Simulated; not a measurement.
Consider the formal exchange of groups at the Si–O bond: `[OH][Ga]([Br])[O][SiH3]` + `CC1=NCO1` → `[SiH3]C1=NCO1` + `C[O][Ga]([OH])[Br]`.

Calculated with an electronic-structure code (gas phase, PBE0-D4/def2-TZVP geometries, no zero-point term in ΔE). CCSD(T)/CBS adds triple-zeta CCSD(T) − MP2 to the extrapolated MP2 energy (def2 sets, frozen cores). Functionals use def2-TZVPP. For Br, Ga outer-core shells are correlated without core-valence functions, which leaves a few kJ/mol of doubt a bond. Scalar relativity is left out up to krypton. Each species was taken in one conformer, which may not be the lowest.

```csv
level,ΔE (kJ/mol)
PBE-D4,183.6
r2SCAN,200.7
CCSD/def2-TZVPP,205.6
HF/def2-QZVPP,223.0
```

Question: What does CCSD(T)/CBS give? (Best estimate.)

Answer: the program gave: +201.9 kJ/mol. The listed levels differ from it by -18.3, -1.2, 3.7, 21.1 kJ/mol.

Largest T1 diagnostic among the species: 0.015.

In def2-TZVPP, CCSD(T) changes the Hartree–Fock value by −20.1 kJ/mol (the triples alone add −4.0 kJ/mol) and MP2 changes it by −12.1 kJ/mol. From PBE to PBE0 (25 % exact exchange), in def2-TZVPP and without D4, ΔE moves by +13.1 kJ/mol.

CCSD(T)/CBS has its own doubt, a few kJ/mol and more with outer-core shells, so smaller differences from it don't rank the levels.

Wall times of runs on species here (9 to 10 atoms): PBE-D4/def2-TZVPP single point (4 runs), 2.1 to 7 s each on 2 to 4 threads; PBE0-D4/def2-TZVP vibrational analysis (3 runs), 56 s to 9.2 min each on 2 threads, plus one NVIDIA H100 GPU for 2 of the runs. They ran on AMD EPYC 7R13 or Arm Neoverse V2 (where recorded). Some hosts and some GPUs were shared, and the program was a development build.
